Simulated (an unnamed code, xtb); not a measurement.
## Ranking isomers of C5H2BrNS

6 gas-phase structures of C5H2BrNS, from a drawn sample of its isomers (lower ones may exist). Each was relaxed with GFN2-xTB:

A. `C#Cc1cnsc1Br`, a singlet
B. `C#Cc1ncc(Br)s1`, a singlet
C. `C#Cc1nc(Br)cs1`, a singlet
D. `N#Cc1sccc1Br`, a singlet
E. `N#Cc1ccc(Br)s1`, a singlet
F. `C#Cc1scnc1Br`, a singlet

**Question.** Estimate their order in r2SCAN-D4/def2-SVP//GFN2-xTB energy at these geometries, lowest first.

**Answer.** Calculated order at r2SCAN-D4/def2-SVP//GFN2-xTB: D (0.0), E (5.3), F (132.2), C (137.3), B (145.4), A (164.4) kJ/mol.

Energies above the lowest of each column, in kJ/mol; the last columns are at r2SCAN-D4/def2-SVP geometries and were run for some of them only (a dash: not run or not comparable):

```
structure  GFN2-xTB  HF/STO-3G  r2SCAN-D4/def2-SVP//GFN2-xTB  r2SCAN-D4/def2-SVP  CCSD(T)/def2-SVP + ΔMP2/def2-TZVPP
        D       0.0        0.0                           0.0                 0.0                                 0.0
        E       7.8        1.4                           5.3                 5.4                                 7.3
        F      50.7      181.3                         132.2               131.4                               142.4
        C      51.2      188.7                         137.3                   –                                   –
        B      61.4      194.9                         145.4                   –                                   –
        A      73.7      208.0                         164.4                   –                                   –
```

Every level run on D puts it lowest or level with the lowest. Frequencies (GFN2-xTB) were run for D, E, F alone. ΔMP2 is the change of the MP2 energy from the smaller to the larger basis.

Over these structures GFN2-xTB departs from r2SCAN-D4/def2-SVP//GFN2-xTB by 38.6 kJ/mol on average once a common shift is removed. The r2SCAN-D4/def2-SVP//GFN2-xTB energy: about 2.4 s on a shared host (unnamed code).

Hardware used for the timed run behind this: 4 threads of Arm Neoverse V1. The machine was shared, and the unnamed code was a development build.
